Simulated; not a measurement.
Values are calculated unless marked as measured or tabulated.
Species: Tm5+. Configuration: [Kr] 4d10 4f11 5s2 5p5. Level of theory: Dirac Kohn-Sham, PBE, spin-unpolarised, spherical densities, finite nucleus; open shells fill j = l - 1/2 first; Fermi nuclear charge, rms radius 5.2256 fm (a radial shooting solver on a logarithmic mesh with Libxc functionals).

Spin-orbit splittings of the eigenvalues, e(l+1/2) - e(l-1/2), with zeta = 2 splitting/(2l+1) and mean radii in bohr:

| shell | occ. | splitting (eV) | zeta (eV) | <r> j=l-1/2 | <r> j=l+1/2 |
|---|---|---|---|---|---|
| 2p | 6 | 980.1 | 653.4 | 0.07008 | 0.07747 |
| 3p | 6 | 206.9 | 137.9 | 0.2103 | 0.2241 |
| 3d | 10 | 45.21 | 18.08 | 0.1973 | 0.2016 |
| 4p | 6 | 46.98 | 31.32 | 0.5050 | 0.5364 |
| 4d | 10 | 8.604 | 3.442 | 0.5614 | 0.5724 |
| 4f | 11 | 1.363 | 0.3893 | 0.6984 | 0.7077 |
| 5p | 5 | 7.197 | 4.798 | 1.277 | 1.358 |

Timing: the calculation behind this needed 0.19 s of wall time on one thread (processor not recorded).
